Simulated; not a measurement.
Results of a calculation; reference values are marked as such.
All-electron atom: the neon ion Ne2+ in [He] 2p4 3s2 (not the ground configuration). Code: a radial shooting solver on a logarithmic mesh with Libxc functionals. Model: Dirac Kohn-Sham, PBE, spin-unpolarised, spherical densities, point nucleus; open shells fill j = l - 1/2 first.

Unscreened Slater integrals over Kohn-Sham orbitals (hartree). Large and small components are both included. Empty in this configuration: 2s1/2.

F0(3s1/2,3s1/2): 0.38258
F0(3s1/2,2p3/2): 0.50211
G1(3s1/2,2p3/2): 0.042337
F0(3s1/2,2p1/2): 0.50222
G1(3s1/2,2p1/2): 0.042328
F0(3s1/2,1s1/2): 0.55645
G0(3s1/2,1s1/2): 0.018005
F0(3s1/2,2s1/2): 0.49802
G0(3s1/2,2s1/2): 0.033497
F0(2p3/2,2p3/2): 1.2562
F2(2p3/2,2p3/2): 0.58506
F0(2p3/2,2p1/2): 1.2573
G2(2p3/2,2p1/2): 0.58514
F0(2p3/2,1s1/2): 1.7511
G1(2p3/2,1s1/2): 0.23839
F0(2p3/2,2s1/2): 1.2009
G1(2p3/2,2s1/2): 0.72045
F0(2p1/2,2p1/2): 1.2584
F0(2p1/2,1s1/2): 1.7548
G1(2p1/2,1s1/2): 0.23916
F0(2p1/2,2s1/2): 1.2018
G1(2p1/2,2s1/2): 0.72041
F0(1s1/2,1s1/2): 5.9769
F0(1s1/2,2s1/2): 1.6404
G0(1s1/2,2s1/2): 0.13674
F0(2s1/2,2s1/2): 1.1646

The calculation behind this took 0.08 s of wall time on one thread (processor not recorded).
